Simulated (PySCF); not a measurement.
Several molecules and their computed UV-vis stick spectra, shuffled. Method used: TDDFT B3LYP/def2-SVPD, vertical, gas phase, core orbitals frozen in the response (PySCF 2.14.0, density-fitted response routines). Geometries: GFN2-xTB; one conformer of each isolated species. Triplets are in the Tamm–Dancoff approximation. Ions are computed without counter-ions or solvent.

A. `S=C(N)C`
B. `C[PH2+]CP`
C. `FC[Si@H]([SiH3])Cl`
D. `Cc1cpc(Cl)c(C)n1`
E. `p1cn(cc1Cl)CC=C`

Lowest singlet levels (six at most, fewer where fewer were computed) with oscillator strengths:

1. 201 nm (f 0.007); 188 nm (f 0.009); 184 nm (f 0.028); 173 nm (f 0.015); 165 nm (f 0.208); 164 nm (f 0.028); T1 5.65 eV
2. 251 nm (f 0.016); 249 nm (f 0.075); 229 nm (f 0.001); 224 nm (f 0.041); 214 nm (f 0.038); 208 nm (f 0.083); T1 3.62 eV
3. 373 nm (f 0.000); 248 nm (f 0.064); 236 nm (f 0.192); 217 nm (f 0.000); 197 nm (f 0.009); 195 nm (f 0.060); T1 3.00 eV
4. 321 nm (f 0.005); 295 nm (f 0.061); 264 nm (f 0.000); 245 nm (f 0.024); 243 nm (f 0.011); 227 nm (f 0.000); T1 3.19 eV
5. 209 nm (f 0.018); 203 nm (f 0.028); 184 nm (f 0.002); 178 nm (f 0.037); 172 nm (f 0.045); 161 nm (f 0.039); T1 5.23 eV

**Question.** Match each spectrum to its molecule.

**Answer.** 1 = C, 2 = E, 3 = A, 4 = D, 5 = B.
- A: S1 at 3.32 eV, HOMO→LUMO (100%); S1 has the pattern of n→π* at C=S; HOMO -5.87 and LUMO -1.21 eV.
- B: S1 at 5.94 eV, HOMO→LUMO (99%); Löwdin shares by element: HOMO phosphorus 67% or more, hydrogen 16% or more, carbon 12% or more; LUMO phosphorus 45%, carbon 10% or more, hydrogen 9% or more (atoms not listed hold the other 35%); HOMO -11.81 and LUMO -4.99 eV.
- C: S1 at 6.17 eV, HOMO→LUMO (97%); Löwdin shares by element: HOMO silicon 36%, chlorine 23%, carbon 17% (atoms not listed hold the other 23%); LUMO silicon 48%, chlorine 19%, carbon 8% (atoms not listed hold the other 25%); HOMO -8.13 and LUMO -0.93 eV.
- D: S1 at 3.87 eV, HOMO-1→LUMO (99%); Löwdin shares by element: HOMO carbon 46% or more, chlorine 25% (atoms not listed hold the other 28%); LUMO phosphorus 39%, carbon 30% or more, nitrogen 15% (atoms not listed hold the other 17%); HOMO -7.10 and LUMO -2.30 eV; point group Cs, 2 of its 6 listed states under f = 0.0005.
- E: S1 at 4.94 eV, HOMO-1→LUMO (92%); Löwdin shares by element: HOMO phosphorus 36%, carbon 34% or more, nitrogen 13% (atoms not listed hold the other 17%); LUMO carbon 47% or more, phosphorus 20% (atoms not listed hold the other 34%); HOMO -6.39 and LUMO -0.90 eV.

Timing: 5 timed runs behind this (TDDFT B3LYP/def2-SVPD; inputs of 9 to 16 atoms) took 7.9 s to 2.3 min of wall time each (median 29 s), on one thread of AMD EPYC 7R43 or Arm Neoverse N1 (where recorded). Some hosts were shared with other jobs.
